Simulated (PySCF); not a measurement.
PySCF input for Al(AsH2)(F)2 (AlAsF2H2), SMILES [F][Al]([F])[AsH2], r2SCAN/def2-TZVPD. Geometry optimised at PBE0-D3(BJ)/def2-SVP.

```python
import numpy as np
from pyscf import gto, scf, dft, lo
from pyscf.data import radii
from pyscf.prop.polarizability import rks as pol

mol = gto.M(
    atom='''
    Al    1.03516934   -0.01085102   -0.00000000
    As   -1.36292400    0.06156279    0.00000000
    H    -1.38530132   -0.99023187    1.10517901
    H    -1.38530132   -0.99023187   -1.10517902
    F     1.90499407    0.00499750   -1.41160082
    F     1.90499408    0.00499750    1.41160082
    ''',
    basis='def2-TZVPD',
    charge=0,
    spin=0,
    symmetry=True,
    max_memory=1600,
    verbose=4,
)
mf = dft.RKS(mol, xc='r2scan').density_fit(auxbasis='def2-universal-jkfit')
mf.grids.level = 4
mf.conv_tol = 1e-10
mf.max_cycle = 100
mf.kernel()
mf.analyze()

# [left out here: the lines that compute and print the populations, bond orders and multipoles]
```

Program output:

```
[...]
MO #122 (A" #48), energy= 1.43701748394473 occ= 0
MO #123 (A" #49), energy= 1.44787904522283 occ= 0
MO #124 (A' #75), energy= 1.49460087928096 occ= 0
MO #125 (A' #76), energy= 1.56770194493818 occ= 0
MO #126 (A" #50), energy= 1.6394149562461 occ= 0
MO #127 (A' #77), energy= 1.64206231885731 occ= 0
MO #128 (A" #51), energy= 1.82022972693118 occ= 0
MO #129 (A' #78), energy= 1.92518333007698 occ= 0
MO #130 (A" #52), energy= 2.02333156002081 occ= 0
MO #131 (A' #79), energy= 2.04817997105947 occ= 0
MO #132 (A' #80), energy= 2.14067886876706 occ= 0
MO #133 (A" #53), energy= 2.26686763832284 occ= 0
MO #134 (A" #54), energy= 2.29849099739935 occ= 0
MO #135 (A' #81), energy= 2.30969689314885 occ= 0
MO #136 (A' #82), energy= 2.32252201458058 occ= 0
MO #137 (A' #83), energy= 2.32956294924052 occ= 0
MO #138 (A" #55), energy= 2.36121501853233 occ= 0
MO #139 (A' #84), energy= 2.36160258639081 occ= 0
MO #140 (A' #85), energy= 2.38758527989224 occ= 0
MO #141 (A" #56), energy= 2.42190340878401 occ= 0
MO #142 (A' #86), energy= 2.4361928294985 occ= 0
MO #143 (A" #57), energy= 2.45368081087784 occ= 0
MO #144 (A' #87), energy= 2.63235148819906 occ= 0
MO #145 (A" #58), energy= 2.643320001017 occ= 0
MO #146 (A' #88), energy= 2.70452212848412 occ= 0
MO #147 (A" #59), energy= 2.72570415745771 occ= 0
MO #148 (A" #60), energy= 2.81212478715849 occ= 0
MO #149 (A' #89), energy= 2.81711132587751 occ= 0
MO #150 (A' #90), energy= 2.95572268006852 occ= 0
MO #151 (A" #61), energy= 3.12398263374029 occ= 0
MO #152 (A' #91), energy= 3.28985093838122 occ= 0
MO #153 (A' #92), energy= 3.29387985815162 occ= 0
MO #154 (A" #62), energy= 3.38856157666904 occ= 0
MO #155 (A' #93), energy= 3.41592194918122 occ= 0
MO #156 (A' #94), energy= 3.49973686429549 occ= 0
MO #157 (A" #63), energy= 3.51015502280057 occ= 0
MO #158 (A" #64), energy= 3.59713592889029 occ= 0
MO #159 (A" #65), energy= 3.69796894355153 occ= 0
MO #160 (A' #95), energy= 3.71369771963067 occ= 0
MO #161 (A' #96), energy= 3.84167474654961 occ= 0
MO #162 (A" #66), energy= 3.88052877854224 occ= 0
MO #163 (A" #67), energy= 4.28008121040892 occ= 0
MO #164 (A' #97), energy= 4.3344628780039 occ= 0
MO #165 (A' #98), energy= 6.15747524003611 occ= 0
MO #166 (A" #68), energy= 6.9706249927096 occ= 0
MO #167 (A" #69), energy= 6.97748221157168 occ= 0
MO #168 (A' #99), energy= 6.98141850739406 occ= 0
MO #169 (A" #70), energy= 6.98204871412772 occ= 0
MO #170 (A' #100), energy= 6.98256786649509 occ= 0
MO #171 (A" #71), energy= 6.99476184225102 occ= 0
MO #172 (A' #101), energy= 7.0027723475943 occ= 0
MO #173 (A' #102), energy= 7.01925736572886 occ= 0
MO #174 (A' #103), energy= 7.04022255589122 occ= 0
MO #175 (A" #72), energy= 7.04112750557578 occ= 0
MO #176 (A' #104), energy= 7.04135655939922 occ= 0
MO #177 (A" #73), energy= 7.04646292724911 occ= 0
MO #178 (A' #105), energy= 7.07307046929016 occ= 0
MO #179 (A" #74), energy= 7.09694440174457 occ= 0
MO #180 (A' #106), energy= 7.88987918735936 occ= 0
MO #181 (A" #75), energy= 8.55873841988861 occ= 0
MO #182 (A" #76), energy= 8.56255714845018 occ= 0
MO #183 (A' #107), energy= 8.56660100063378 occ= 0
MO #184 (A' #108), energy= 8.5865682068926 occ= 0
MO #185 (A' #109), energy= 8.61311870933079 occ= 0
MO #186 (A" #77), energy= 8.66055717188111 occ= 0
MO #187 (A' #110), energy= 8.66510206972615 occ= 0
MO #188 (A" #78), energy= 8.78574552517375 occ= 0
MO #189 (A" #79), energy= 8.80479796111326 occ= 0
MO #190 (A' #111), energy= 8.96472050294101 occ= 0
MO #191 (A' #112), energy= 9.31481363394273 occ= 0
MO #192 (A' #113), energy= 9.7576119918964 occ= 0
MO #193 (A" #80), energy= 9.85004481652027 occ= 0
MO #194 (A" #81), energy= 57.1915803215906 occ= 0
MO #195 (A' #114), energy= 57.2524871617525 occ= 0
 ** Mulliken pop on meta-lowdin orthogonal AOs  **
 ** Mulliken pop  **
pop of  0 Al 1s           1.99996
pop of  0 Al 2s           1.99934
pop of  0 Al 3s           0.68431
pop of  0 Al 4s           0.00581
pop of  0 Al 5s           0.00017
pop of  0 Al 6s           0.00030
pop of  0 Al 2px          1.99988
pop of  0 Al 2py          1.99985
pop of  0 Al 2pz          1.99991
pop of  0 Al 3px          0.47303
pop of  0 Al 3py          0.23624
pop of  0 Al 3pz          0.30141
pop of  0 Al 4px          0.00998
pop of  0 Al 4py          0.00337
pop of  0 Al 4pz          0.00846
pop of  0 Al 5px          0.00098
pop of  0 Al 5py          0.00065
pop of  0 Al 5pz          0.00048
pop of  0 Al 6px          0.00042
pop of  0 Al 6py          0.00003
pop of  0 Al 6pz          0.00086
pop of  0 Al 3dxy         0.00528
pop of  0 Al 3dyz         0.01010
pop of  0 Al 3dz^2        0.01080
pop of  0 Al 3dxz         0.00511
pop of  0 Al 3dx2-y2      0.00397
pop of  0 Al 4dxy         0.00039
pop of  0 Al 4dyz         0.00034
pop of  0 Al 4dz^2        0.00131
pop of  0 Al 4dxz         0.00169
pop of  0 Al 4dx2-y2      0.00059
pop of  0 Al 5dxy         0.00129
pop of  0 Al 5dyz         0.00138
pop of  0 Al 5dz^2        0.00260
pop of  0 Al 5dxz         0.00311
pop of  0 Al 5dx2-y2      0.00114
pop of  0 Al 4f-3         0.00079
pop of  0 Al 4f-2         0.00082
pop of  0 Al 4f-1         0.00086
pop of  0 Al 4f+0         0.00195
pop of  0 Al 4f+1         0.00105
pop of  0 Al 4f+2         0.00062
pop of  0 Al 4f+3         0.00070
pop of  1 As 1s           1.99997
pop of  1 As 2s           1.99966
pop of  1 As 3s           1.99893
pop of  1 As 4s           1.61778
pop of  1 As 5s           0.00136
pop of  1 As 6s           0.00175
pop of  1 As 7s           0.00064
pop of  1 As 2px          1.99997
pop of  1 As 2py          1.99997
pop of  1 As 2pz          1.99997
pop of  1 As 3px          1.99983
pop of  1 As 3py          1.99983
pop of  1 As 3pz          1.99982
pop of  1 As 4px          1.32940
pop of  1 As 4py          1.25341
pop of  1 As 4pz          0.93820
pop of  1 As 5px          0.00366
pop of  1 As 5py          0.00443
pop of  1 As 5pz          0.00895
pop of  1 As 6px          0.00063
pop of  1 As 6py          0.00104
pop of  1 As 6pz          0.00255
pop of  1 As 3dxy         1.99959
pop of  1 As 3dyz         1.99934
pop of  1 As 3dz^2        1.99953
pop of  1 As 3dxz         1.99956
pop of  1 As 3dx2-y2      1.99951
pop of  1 As 4dxy         0.00491
pop of  1 As 4dyz         0.00727
pop of  1 As 4dz^2        0.00294
pop of  1 As 4dxz         0.00185
pop of  1 As 4dx2-y2      0.00833
pop of  1 As 5dxy         0.00060
pop of  1 As 5dyz         0.00052
pop of  1 As 5dz^2        0.00043
pop of  1 As 5dxz         0.00053
pop of  1 As 5dx2-y2      0.00034
pop of  1 As 6dxy         0.00015
pop of  1 As 6dyz         0.00006
pop of  1 As 6dz^2        0.00004
pop of  1 As 6dxz         0.00015
pop of  1 As 6dx2-y2      0.00014
pop of  1 As 7dxy         0.00011
pop of  1 As 7dyz         0.00001
pop of  1 As 7dz^2        0.00001
pop of  1 As 7dxz         0.00010
pop of  1 As 7dx2-y2      0.00004
pop of  1 As 4f-3         0.00007
pop of  1 As 4f-2         0.00002
pop of  1 As 4f-1         0.00064
pop of  1 As 4f+0         0.00003
pop of  1 As 4f+1         0.00018
pop of  1 As 4f+2         0.00003
pop of  1 As 4f+3         0.00020
pop of  2 H 1s            0.95842
pop of  2 H 2s            0.00390
pop of  2 H 3s            0.00078
pop of  2 H 2px           0.00074
pop of  2 H 2py           0.00132
pop of  2 H 2pz           0.00172
pop of  2 H 3px           0.00100
pop of  2 H 3py           0.00074
pop of  2 H 3pz           0.00042
pop of  3 H 1s            0.95842
pop of  3 H 2s            0.00390
pop of  3 H 3s            0.00078
pop of  3 H 2px           0.00074
pop of  3 H 2py           0.00132
pop of  3 H 2pz           0.00172
pop of  3 H 3px           0.00100
pop of  3 H 3py           0.00074
pop of  3 H 3pz           0.00042
pop of  4 F 1s            1.99996
pop of  4 F 2s            1.84013
pop of  4 F 3s            0.00145
pop of  4 F 4s            0.00062
pop of  4 F 5s            0.00070
pop of  4 F 6s            0.00042
pop of  4 F 2px           1.90396
pop of  4 F 2py           1.90040
pop of  4 F 2pz           1.87399
pop of  4 F 3px           0.00337
pop of  4 F 3py           0.00211
pop of  4 F 3pz           0.00123
pop of  4 F 4px           0.00105
pop of  4 F 4py           0.00089
pop of  4 F 4pz           0.00138
pop of  4 F 5px           0.00072
pop of  4 F 5py           0.00113
pop of  4 F 5pz           0.00058
pop of  4 F 3dxy          0.00059
pop of  4 F 3dyz          0.00140
pop of  4 F 3dz^2         0.00236
pop of  4 F 3dxz          0.00281
pop of  4 F 3dx2-y2       0.00058
pop of  4 F 4dxy          0.00033
pop of  4 F 4dyz          0.00056
pop of  4 F 4dz^2         0.00089
pop of  4 F 4dxz          0.00099
pop of  4 F 4dx2-y2       0.00024
pop of  4 F 5dxy          0.00017
pop of  4 F 5dyz          0.00012
pop of  4 F 5dz^2         0.00036
pop of  4 F 5dxz          0.00012
pop of  4 F 5dx2-y2       0.00007
pop of  4 F 4f-3          0.00000
pop of  4 F 4f-2          0.00002
pop of  4 F 4f-1          0.00001
pop of  4 F 4f+0          0.00003
pop of  4 F 4f+1          0.00007
pop of  4 F 4f+2          0.00003
pop of  4 F 4f+3          0.00000
pop of  5 F 1s            1.99996
pop of  5 F 2s            1.84013
pop of  5 F 3s            0.00145
pop of  5 F 4s            0.00062
pop of  5 F 5s            0.00070
pop of  5 F 6s            0.00042
pop of  5 F 2px           1.90396
pop of  5 F 2py           1.90040
pop of  5 F 2pz           1.87399
pop of  5 F 3px           0.00337
pop of  5 F 3py           0.00211
pop of  5 F 3pz           0.00123
pop of  5 F 4px           0.00105
pop of  5 F 4py           0.00089
pop of  5 F 4pz           0.00138
pop of  5 F 5px           0.00072
pop of  5 F 5py           0.00113
pop of  5 F 5pz           0.00058
pop of  5 F 3dxy          0.00059
pop of  5 F 3dyz          0.00140
pop of  5 F 3dz^2         0.00236
pop of  5 F 3dxz          0.00281
pop of  5 F 3dx2-y2       0.00058
pop of  5 F 4dxy          0.00033
pop of  5 F 4dyz          0.00056
pop of  5 F 4dz^2         0.00089
pop of  5 F 4dxz          0.00099
pop of  5 F 4dx2-y2       0.00024
pop of  5 F 5dxy          0.00017
pop of  5 F 5dyz          0.00012
pop of  5 F 5dz^2         0.00036
pop of  5 F 5dxz          0.00012
pop of  5 F 5dx2-y2       0.00007
pop of  5 F 4f-3          0.00000
pop of  5 F 4f-2          0.00002
pop of  5 F 4f-1          0.00001
pop of  5 F 4f+0          0.00003
pop of  5 F 4f+1          0.00007
pop of  5 F 4f+2          0.00003
pop of  5 F 4f+3          0.00000
 [note: PySCF takes these on meta-Lowdin orbitals]
 ** Mulliken atomic charges  **
charge of    0Al =      1.21867
charge of    1As =     -0.18898
charge of    2H =      0.03096
charge of    3H =      0.03096
charge of    4F =     -0.54581
charge of    5F =     -0.54581
Dipole moment(X, Y, Z, Debye): -1.83025, -0.34970, -0.00000
Mulliken charges [ 0.7475 -0.4714  0.1862  0.1862 -0.3243 -0.3243] spin [0. 0. 0. 0. 0. 0.]
lowdin charges [ 0.1727  0.6706 -0.2023 -0.2023 -0.2193 -0.2193] spin [0. 0. 0. 0. 0. 0.]
meta_lowdin charges [ 1.2187 -0.189   0.031   0.031  -0.5458 -0.5458] spin [0. 0. 0. 0. 0. 0.]
IAO charges [ 1.2831 -0.1655  0.01    0.01   -0.5689 -0.5689] spin [0. 0. 0. 0. 0. 0.]
bond order Al1-As2: Mayer 1.060, Wiberg (Lowdin) 1.227
bond order Al1-H3: Mayer 0.038, Wiberg (Lowdin) 0.239
bond order As2-H3: Mayer 0.885, Wiberg (Lowdin) 1.176
bond order Al1-H4: Mayer 0.038, Wiberg (Lowdin) 0.239
bond order As2-H4: Mayer 0.885, Wiberg (Lowdin) 1.176
bond order H3-H4: Mayer -0.005, Wiberg (Lowdin) 0.164
bond order Al1-F5: Mayer 1.069, Wiberg (Lowdin) 1.716
bond order As2-F5: Mayer 0.027, Wiberg (Lowdin) 0.154
bond order Al1-F6: Mayer 1.069, Wiberg (Lowdin) 1.716
bond order As2-F6: Mayer 0.027, Wiberg (Lowdin) 0.154
bond order F5-F6: Mayer 0.003, Wiberg (Lowdin) 0.171
dipole / D [-1.8302 -0.3497 -0.    ] traceless quadrupole (Buckingham) / D A [[-5.6665  1.4006  0.    ]
 [ 1.4006  8.6354  0.    ]
 [ 0.      0.     -2.9689]]
ESP charges [ 0.9098 -0.1719  0.0243  0.0243 -0.3933 -0.3933]
Isotropic polarizability 58.1875291857
Polarizability anisotropy 19.1449007259
```

Self-consistency was reached.

Cost: roughly 2.0 core-minutes.
